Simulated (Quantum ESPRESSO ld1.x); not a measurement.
Values are calculated unless marked as measured or tabulated.
The berkelium ion Bk3+, configuration [Rn] 5f(up 7, down 1). Code: ld1.x of Quantum ESPRESSO 7.5. Model: scalar-relativistic Kohn-Sham, LDA (Slater exchange, Perdew-Wang correlation), spin-polarised, spherical densities, point nucleus.

Normalised radial functions P(r) = r R(r), r in bohr:

| r | 6p down | 5f down |
|---|---|---|
| 0.001071 | 0.0030 | 0.0000 |
| 0.001247 | 0.0039 | 0.0000 |
| 0.001441 | 0.0048 | 0.0000 |
| 0.001664 | 0.0061 | 0.0000 |
| 0.001937 | 0.0077 | 0.0000 |
| 0.002237 | 0.0096 | 0.0000 |
| 0.002583 | 0.0120 | 0.0000 |
| 0.002983 | 0.0150 | 0.0000 |
| 0.003473 | 0.0189 | 0.0000 |
| 0.004011 | 0.0235 | 0.0000 |
| 0.004632 | 0.0290 | 0.0000 |
| 0.005393 | 0.0362 | 0.0000 |
| 0.006228 | 0.0444 | 0.0000 |
| 0.007193 | 0.0541 | 0.0001 |
| 0.008307 | 0.0655 | 0.0001 |
| 0.00967 | 0.0793 | 0.0002 |
| 0.01117 | 0.0941 | 0.0003 |
| 0.0129 | 0.1102 | 0.0005 |
| 0.01501 | 0.1280 | 0.0008 |
| 0.01734 | 0.1445 | 0.0013 |
| 0.02003 | 0.1592 | 0.0021 |
| 0.02313 | 0.1700 | 0.0035 |
| 0.02692 | 0.1744 | 0.0058 |
| 0.03109 | 0.1685 | 0.0092 |
| 0.03591 | 0.1500 | 0.0146 |
| 0.04181 | 0.1138 | 0.0232 |
| 0.04828 | 0.0627 | 0.0356 |
| 0.05576 | -0.0030 | 0.0535 |
| 0.0644 | -0.0779 | 0.0786 |
| 0.07497 | -0.1556 | 0.1151 |
| 0.08658 | -0.2132 | 0.1607 |
| 0.09999 | -0.2385 | 0.2174 |
| 0.1164 | -0.2143 | 0.2878 |
| 0.1344 | -0.1363 | 0.3602 |
| 0.1553 | -0.0121 | 0.4301 |
| 0.1793 | 0.1338 | 0.4858 |
| 0.2087 | 0.2684 | 0.5131 |
| 0.2411 | 0.3313 | 0.4934 |
| 0.2784 | 0.2970 | 0.4172 |
| 0.3241 | 0.1484 | 0.2698 |
| 0.3743 | -0.0677 | 0.0720 |
| 0.4323 | -0.2936 | -0.1660 |
| 0.4992 | -0.4525 | -0.4177 |
| 0.5812 | -0.4774 | -0.6631 |
| 0.6712 | -0.3401 | -0.8446 |
| 0.7751 | -0.0724 | -0.9557 |
| 0.9024 | 0.2782 | -0.9899 |
| 1.042 | 0.5908 | -0.9517 |
| 1.204 | 0.8167 | -0.8622 |
| 1.39 | 0.9209 | -0.7415 |
| 1.618 | 0.8985 | -0.6005 |
| 1.869 | 0.7799 | -0.4685 |
| 2.158 | 0.6084 | -0.3479 |
| 2.513 | 0.4163 | -0.2391 |
| 2.902 | 0.2580 | -0.1565 |
| 3.351 | 0.1407 | -0.0947 |
| 3.87 | 0.0665 | -0.0521 |
| 4.505 | 0.0253 | -0.0246 |
| 5.203 | 0.0084 | -0.0106 |

6p down: eigenvalue -49.529 eV, 4 radial nodes at r = 0.0554, 0.157, 0.359, 0.801 bohr, <r> = 1.64 bohr, 90 % of the charge inside 2.36 bohr. 5f down: eigenvalue -30.076 eV, 1 radial node at r = 0.392 bohr, <r> = 1.18 bohr, 90 % of the charge inside 1.89 bohr.

The run behind this needed 0.96 s of wall time on one thread of Intel Xeon at 2.6 GHz. The host was shared with other jobs, which can slow a run.
